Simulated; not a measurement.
Correlation energies from several functionals, in hartree. Species: Be3+ 1s1; Sn40+ [Ne]; Se4+ [Ar] 3d10 4s2. All-electron calculation, non-relativistic Kohn-Sham, exchange-only PBE, spin-polarised, spherical densities, point nucleus. Program: a radial shooting solver on a logarithmic mesh with Libxc functionals. Every spin shell is full or empty, so the densities are truly spherical. Functionals are evaluated on that one density, not self-consistently.

functional,Be3+,Sn40+,Se4+
PW92,-0.037691,-1.3029,-2.8612
PZ,-0.037851,-1.3079,-2.8584
Wigner,0,-0.55768,-1.6152
PW91,-0.0080254,-0.54615,-1.6294
AM05,-0.032903,-1.1811,-2.6414
OP (B88),0,-0.51334,-1.4623
TPSS,0,-0.44802,-1.4978
revTPSS,0,-0.45360,-1.5185
B95,0,-0.70984,-1.8305

Timing: 3 timed runs behind this took 0.05 to 0.14 s of wall time each, on one thread (processor not recorded).
